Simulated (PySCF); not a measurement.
Choosing a molecule for a target property.

Each SMILES stands for a single optimised conformer of the isolated species, non-relativistic unless stated. Electronic properties by PySCF.

Dipoles, sizes and rotational constants follow the conformer. The torsions of the flexible species, by atom-mapped SMILES:
- `[O:1]=[S:2]1(=[O:3])[CH:4]=[CH:5][C:6]([CH:7]2[CH2:8][CH2:9][CH2:10]2)=[CH:11]1`: C5–C6–C7–C8 -172°
- `[CH3:1][C:2]([CH3:3])([OH:4])[CH2:5][P@@:6]([CH3:7])(=[S:8])[c:9]1[cH:10][cH:11][cH:12][cH:13][cH:14]1`: C1–C2–C5–P6 -174°, C2–C5–P6–C7 -166°, C5–P6–C9–C10 -131°, H–O4–C2–C1 -174°
- `[CH2:1]=[C:2]([CH2:3][Cl:4])[O:5][C:6](=[O:7])[CH2:8][CH3:9]`: C1–C2–C3–Cl4 -115°, C1–C2–O5–C6 13°, C2–O5–C6–O7 -4°, O5–C6–C8–C9 -178°

Task: Wanted: lowest singlet excitation below 5 eV (TDDFT wB97X-D/def2-SVPD) and electronic spatial extent ⟨r²⟩ about the centre of nuclear charge above 1500 bohr² (wB97X-D/def2-SVPD), at PBE0-D3(BJ)/def2-SVP geometries. Which candidate meets both?
A. `C=C(CCl)OC(=O)CC`
B. `C[N+]#[C-]->B(C)(C)C`
C. `O=S1(=O)C=CC(C2CCC2)=C1`
D. `c1ccc(cc1)[P@@](=S)(C)CC(C)(O)C`

Result: C. Computed values:
```csv
species,lowest singlet excitation,electronic spatial extent ⟨r²⟩ about the centre of nuclear charge
O=S1(=O)C=CC(C2CCC2)=C1,4.31 eV,2304 bohr²
c1ccc(cc1)[P@@](=S)(C)CC(C)(O)C,5.22 eV,3580 bohr²
C=C(CCl)OC(=O)CC,5.72 eV,1883 bohr²
C[N+]#[C-]->B(C)(C)C,6.02 eV,1091 bohr²
```

Task: Wanted: HOMO–LUMO gap above 8.8 eV (wB97X-D/def2-SVPD) and HOMO energy below -9.3 eV (wB97X-D/def2-SVPD), at PBE0-D3(BJ)/def2-SVP geometries. Which candidate meets both?
A. `c1ccc(cc1)[P@@](=S)(C)CC(C)(O)C`
B. `C[N+]#[C-]->B(C)(C)C`
C. `C=C(CCl)OC(=O)CC`
D. `O=S1(=O)C=CC(C2CCC2)=C1`

Result: C. Computed values:
```
                        species  HOMO–LUMO gap  HOMO energy
        O=S1(=O)C=CC(C2CCC2)=C1        8.75 eV     -9.33 eV
c1ccc(cc1)[P@@](=S)(C)CC(C)(O)C        8.87 eV     -8.39 eV
               C=C(CCl)OC(=O)CC       10.46 eV     -9.45 eV
           C[N+]#[C-]->B(C)(C)C       10.66 eV     -9.20 eV
```

Task: Wanted: lowest triplet excitation (Tamm–Dancoff) below 4 eV (TDA wB97X-D/def2-SVPD) and dipole moment above 5.6 D (wB97X-D/def2-SVPD), at PBE0-D3(BJ)/def2-SVP geometries. Which candidate meets both?
A. `O=S1(=O)C=CC(C2CCC2)=C1`
B. `C=C(CCl)OC(=O)CC`
C. `Cc1cc(=O)cc(C)o1`
D. `CC(C)(O)C[P@@](C)(=S)c1ccccc1`
E. `C[N+]#[C-]->B(C)(C)C`

Result: A. Computed values:
```csv
species,lowest triplet excitation (Tamm–Dancoff),dipole moment
O=S1(=O)C=CC(C2CCC2)=C1,2.79 eV,6.28 D
Cc1cc(=O)cc(C)o1,3.86 eV,5.28 D
CC(C)(O)C[P@@](C)(=S)c1ccccc1,4.12 eV,6.00 D
C=C(CCl)OC(=O)CC,4.23 eV,1.91 D
C[N+]#[C-]->B(C)(C)C,5.67 eV,6.55 D
```

Time and hardware: 5 timed runs behind this (TDDFT wB97X-D/def2-SVPD; inputs of 17 to 31 atoms) needed 46 s to 7.6 min of wall time each (median 5 min), on 1 to 2 threads of AMD EPYC 9R45 or Arm Neoverse V1 (where recorded). Some hosts were shared with other jobs.
